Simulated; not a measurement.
Reaction (formal exchange of groups at a C–C bond): `CC1(C)C=N1` + `O[SiH](O)O` → `C[Si](O)(O)O` + `CC1C=N1`

Gas-phase electronic energies from the program, PBE0-D4/def2-TZVP geometries. CBS: MP2 limit from def2 TZ/QZ plus the TZ coupled-cluster correction, frozen cores. Each species was taken in one conformer, which may not be the lowest.

`CC1(C)C=N1`:

```xyz
12

C     0.532    0.294    1.251
C    -0.219    0.108   -0.038
C     0.247   -1.038   -0.893
C    -1.009    1.180   -0.599
N    -1.726    0.357    0.008
H     1.588    0.509    1.061
H     0.116    1.114    1.837
H     0.486   -0.617    1.856
H     1.287   -0.897   -1.203
H    -0.367   -1.138   -1.789
H     0.194   -1.978   -0.335
H    -1.128    2.103   -1.156
```

`O[SiH](O)O`:

Z-matrix (Å, degrees):
```
Si
O 1 1.641
O 1 1.633 2 105.0
O 1 1.630 2 114.4 3 -119.5
H 1 1.476 2 110.6 3 122.9
H 2 0.958 1 117.9 3 -173.6
H 3 0.958 1 116.6 2 25.4
H 4 0.959 1 117.6 2 72.3
```

`C[Si](O)(O)O`:

```xyz
11

C    -0.036    1.233    0.820
Si   -0.078   -0.325   -0.170
O    -0.364   -1.657    0.740
O     1.365   -0.647   -0.897
O    -1.298   -0.132   -1.245
H     0.779    1.211    1.546
H     0.101    2.107    0.178
H    -0.975    1.363    1.363
H     0.385   -2.239    0.879
H     1.715    0.004   -1.506
H    -1.594   -0.917   -1.709
```

`CC1C=N1`:

Z-matrix (Å, degrees):
```
C
C 1 1.499
H 1 1.093 2 110.9
H 1 1.092 2 111.0 3 120.2
H 1 1.094 2 110.9 3 -119.6
C 2 1.443 1 123.2 3 -141.1
N 2 1.527 1 118.6 3 -82.8
H 2 1.089 1 115.5 3 58.5
H 6 1.084 2 152.6 1 -76.7
```

```tsv
level	ΔE (eV)
CCSD/def2-TZVPP	-0.37
MP2/CBS(def2)	-0.35
```

(1) What does CCSD(T)/CBS give? (An estimate is asked.)

Largest T1 diagnostic among the species: 0.011.

## Answers

(1) Computed: -0.37 eV. The listed levels differ from it by 0.00, 0.02 eV.

CCSD(T)/CBS has its own doubt, a few kJ/mol and more with outer-core shells, so smaller differences from it don't rank the levels.

Wall-clock times of runs on species here (8 to 12 atoms): PBE0-D4/def2-TZVPP single point (4 runs), 1.5 to 2.9 s each; PBE0-D4/def2-TZVP relaxation (4 runs), 16 to 28 s each; CCSD(T)/def2-TZVPP single point (4 runs), 57 s to 1.7 min each; PBE0-D4/def2-TZVP vibrational analysis (3 runs), 68 to 97 s each. They ran on 2 to 4 threads of Arm Neoverse V1 or Arm Neoverse V2 (where recorded). Some hosts were shared with other jobs. The program was a development build.
